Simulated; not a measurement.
A set of 12 reactions (group exchange), with CCSD(T)/CBS values in kJ/mol:

```tsv
reaction	ΔE
`B[O][Al]([Cl])[Cl]` + `C[O][AlH][CH2]F` → `[BH2][Al]([CH2]F)[O]C` + `[OH][Al]([Cl])[Cl]`	166.5
`C#C[SiH2]C#N` + `F[CH2][AlH2]` → `C#C[SiH2][CH](F)[AlH2]` + `C#N`	20.6
`CB(O)Br` + `CCO` → `CB(O)CO` + `CBr`	125.4
`ClC1C[SiH2]1` + `FCC=C(F)F` → `F[Si@H]1C[C@@H]1Cl` + `F/C=C\CF`	-186.8
`[SiH3][GeH2][SiH2][SiH2][GeH3]` + `OCS` → `O[CH2][GeH2][SiH3]` + `S[SiH2][SiH2][GeH3]`	-42.9
`OC#C[SeH]` + `C#CSC` → `CSC#C[SeH]` + `C#CO`	-8.1
`C[N]1[AlH][SiH2]1` + `C[O][InH2]` → `C[O][InH][CH3]` + `[NH]1[AlH][SiH2]1`	-63.5
`C=C=C([SiH3])CCl` + `N[SiH2]F` → `N[SiH](F)CCl` + `C=C=C[SiH3]`	-28.2
`[NH2][Mo]([OH])(=[S])=[S]` + `CN(C)C` → `C[N](C)[Mo]([OH])(=[S])=[S]` + CH₃NH₂	-0.9
`[NH2][GeH2][CH2][SiH3]` + `N[SiH](O)O` → `[NH2][GeH2][Si](N)(O)O` + `C[SiH3]`	-4.3
`C[SiH](F)CCl` + `CC` → `CC[SiH](C)F` + `CCl`	2.1
`C[NH][SnH3]` + `[OH][AlH2]` → `[CH3][AlH][OH]` + `[NH2][SnH3]`	-90.1
```

Program: an electronic-structure code. Geometries: PBE0-D4/def2-TZVP. ΔE: electronic, gas phase. CCSD(T)/CBS is the MP2 limit (def2-TZVPP, def2-QZVPP) plus CCSD(T) − MP2 in def2-TZVPP, frozen cores. This one scheme is used for every species. Functionals use def2-TZVPP. B3LYP here is the variant with VWN-RPA as its local correlation; programs differ in this. def2 core potentials past Kr. For Br, Ge, In, Mo, Se, Sn outer-core shells are correlated without core-valence functions, which leaves a few kJ/mol of doubt a bond. Scalar relativity is left out up to krypton. One conformer a species, not always the lowest.

Task: Give the mean, mean absolute and largest difference (level minus CCSD(T)/CBS, kJ/mol) for: PBE-D4, r2SCAN-D4, ωB97X-V, ωB97M-V, B2PLYP, PBE, r2SCAN, PBE0, B3LYP, CCSD(T)/def2-TZVPP, HF/def2-QZVPP, SCS-MP2/def2-QZVPP, HF/CBS(def2), MP2/CBS(def2). (An estimate is asked.)

Result: the program gave:
```tsv
level	mean	mean absolute	largest
PBE-D4	0.5	7.9	26.0
r2SCAN-D4	0.5	5.8	16.1
ωB97X-V	2.3	4.6	13.5
ωB97M-V	1.3	4.6	10.8
B2PLYP	1.9	4.1	13.3
PBE	0.9	7.3	25.9
r2SCAN	0.6	5.7	16.1
PBE0	1.4	5.6	20.5
B3LYP	2.5	7.0	18.9
CCSD(T)/def2-TZVPP	1.4	1.8	6.9
HF/def2-QZVPP	6.9	10.3	35.2
SCS-MP2/def2-QZVPP	1.4	4.2	10.2
HF/CBS(def2)	6.9	10.3	35.3
MP2/CBS(def2)	-0.7	4.7	-11.3
```

The largest T1 diagnostic in the set is 0.025, for `[NH2][Mo]([OH])(=[S])=[S]` (customary mark 0.02).

CCSD(T)/CBS is a level of theory with its own doubt, and the functionals carry their triple-zeta basis error, so these figures describe this set and don't rank the functionals.

Wall-clock times of runs on species here (3 to 17 atoms): PBE-D4/def2-TZVPP single point (48 runs), 0.35 to 6 s each on 2 to 4 threads, plus one NVIDIA H100 GPU for 4 of the runs; B97M-V/def2-TZVPP single point (36 runs), 0.85 to 15 s each on 2 to 4 threads, plus one NVIDIA H100 GPU for 2 of the runs; PBE0-D4/def2-TZVP relaxation (48 runs), 1.3 s to 3.7 min each on 2 to 4 threads, plus one NVIDIA H100 GPU for 4 of the runs; PBE0-D4/def2-TZVP vibrational analysis (35 runs), 3.6 s to 4 min each on 2 to 4 threads, plus one NVIDIA H100 GPU for one of the runs. They ran on various AMD EPYC, Arm Neoverse and Intel Xeon processors (where recorded). Some hosts and some GPUs were shared, so the times are rough. The program was a development build.
